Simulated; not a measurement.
`[SiH3][N]([SiH3])[ZnH]` + `[OH][InH2]` → `[OH][InH][ZnH]` + `[SiH3]N[SiH3]`  (formal exchange of groups at a Zn–N bond)

Calculated with an electronic-structure code (gas phase, PBE0-D4/def2-TZVP geometries, no zero-point term in ΔE). CBS: MP2 limit from def2 TZ/QZ plus the TZ coupled-cluster correction, frozen cores. This one scheme is used for every species. DFT in def2-TZVPP. HSE06 is defined as in plane-wave codes. def2 core potentials past Kr. For In outer-core shells are correlated without core-valence functions, which leaves a few kJ/mol of doubt a bond. Scalar relativity is left out up to krypton. One conformer a species, not always the lowest.

(1) Is it downhill or uphill in electronic energy at CCSD(T)/CBS, and by how much? (Best estimate.)

(2) What do these levels give: r2SCAN-D4, r2SCAN0-D4, HSE06-D4, BHLYP-D4, ωB97X-V, r2SCAN, MP2/def2-SVP, CCSD/def2-SVP, MP2/def2-TZVPP, HF/def2-QZVPP, MP2/def2-QZVPP, HF/CBS(def2)? (Best estimate.)

(3) What do rigid-rotor, harmonic-oscillator terms from PBE0-D4/def2-TZVP frequencies (298.15 K, 1 bar) make of the CCSD(T)/CBS value? (Best estimate.)

Largest T1 diagnostic among the species: 0.017.

Answers

(1) Computed: Downhill: ΔE = -20.3 kJ/mol.

(2) The program gave: r2SCAN-D4 -16.3, r2SCAN0-D4 -21.3, HSE06-D4 -27.2, BHLYP-D4 -28.1, ωB97X-V -18.9, r2SCAN -17.7, MP2/def2-SVP -4.9, CCSD/def2-SVP -15.5, MP2/def2-TZVPP -10.5, HF/def2-QZVPP -33.2, MP2/def2-QZVPP -13.5, HF/CBS(def2) -32.8 kJ/mol.

(3) The calculation gave: ΔZPE = +10.3 kJ/mol, ΔH = -9.5 kJ/mol, ΔS = 26 J/(mol·K), ΔG = -17.2 kJ/mol. Modes under 50 cm⁻¹ make the entropy rough.

At CCSD(T), def2-SVP lies +7.0 kJ/mol from the extrapolated value and def2-TZVPP +7.0 kJ/mol. Leaving LDA and LC-ωPBE aside and taking each functional with its dispersion term where it has one, the values, not all of them listed here, spread over 14.1 kJ/mol, from BHLYP-D4 to B97M-V. LDA lies +13.1 kJ/mol from PBE without D4.

Wall times of runs on species here (5 to 11 atoms): CCSD(T)/def2-SVP single point (2 runs), 0.96 to 3.7 s each on 2 threads; r2SCAN-D4/def2-TZVPP single point (4 runs), 1.8 to 7 s each on 2 to 4 threads; B97M-V/def2-TZVPP single point (4 runs), 3 to 13 s each on 2 to 4 threads; PBE0-D4/def2-TZVP vibrational analysis (4 runs), 24 s to 2.8 min each on 2 to 4 threads. They ran on various AMD EPYC and Arm Neoverse processors (where recorded). Some hosts were shared with other jobs. The program was a development build.
